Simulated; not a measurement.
All-electron atom: the bromine ion Br4+ in [Ar] 3d10 4s2 4p1 (the NIST ground configuration).

Method: Dirac Kohn-Sham, PBE, spin-unpolarised, spherical densities, point nucleus; open shells are shared between the two j in proportion to 2j + 1; computed with a radial shooting solver on a logarithmic mesh with Libxc functionals.

Energy parts (hartree):
part                       energy
total                 -2602.35201
kinetic                2668.73769
electron-nucleus      -6224.33084
Hartree                1043.87836
exchange-correlation    -90.63721

Orbitals (lengths in bohr, moments of r in powers of bohr; r(90%) holds 90 % of the orbital's charge):
| orbital | occ. | eigenvalue (hartree) | r(90%) | small-component weight |
|---|---|---|---|---|
| 1s1/2 | 2 | -491.3053 | 0.0764 | 1.61e-02 |
| 2s1/2 | 2 | -65.66970 | 0.293 | 3.18e-03 |
| 2p1/2 | 2 | -59.33951 | 0.266 | 3.18e-03 |
| 2p3/2 | 4 | -57.59312 | 0.272 | 3.10e-03 |
| 3s1/2 | 2 | -10.73097 | 0.820 | 7.68e-04 |
| 3p1/2 | 2 | -8.52808 | 0.849 | 7.16e-04 |
| 3p3/2 | 4 | -8.27618 | 0.865 | 6.96e-04 |
| 3d3/2 | 4 | -4.45358 | 0.958 | 5.78e-04 |
| 3d5/2 | 6 | -4.41331 | 0.965 | 5.72e-04 |
| 4s1/2 | 2 | -2.47344 | 2.19 | 1.45e-04 |
| 4p1/2 | 0.333333 | -1.94170 | 2.46 | 1.19e-04 |
| 4p3/2 | 0.666667 | -1.91159 | 2.49 | 1.17e-04 |
| 4d3/2 | 0 | -1.15559 | 3.32 | 7.35e-05 |
| 4d5/2 | 0 | -1.15221 | 3.33 | 7.32e-05 |
| 5s1/2 | 0 | -1.01041 | 4.51 | 4.99e-05 |

The highest occupied level is 4p3/2 at -52.017 eV. The density falls to 0.001 e/bohr^3 at r = 3.04 bohr. For comparison, the ionisation energy in NIST's Atomic Spectra Database is 59.60 eV (measured). In exact Kohn-Sham theory the highest level is minus the ionisation energy, but local and semilocal functionals leave it too shallow, through self-interaction and a potential that decays too fast; potentials with the right tail come closer. Summed over all electrons, <r^2> = 15.80 bohr^2, which gives a Langevin (diamagnetic) susceptibility term of -12.5 x 10^-6 cm^3/mol.

Run on one thread of a shared host, so times are rough (AMD EPYC 7R43 64-Core Processor): 0.11 s of CPU time, 0.11 s wall, 14 iterations on 2476 mesh points.

Beside tabulated values, note that spin-unpolarised runs miss the spin-polarisation part of the exchange energy of open shells.
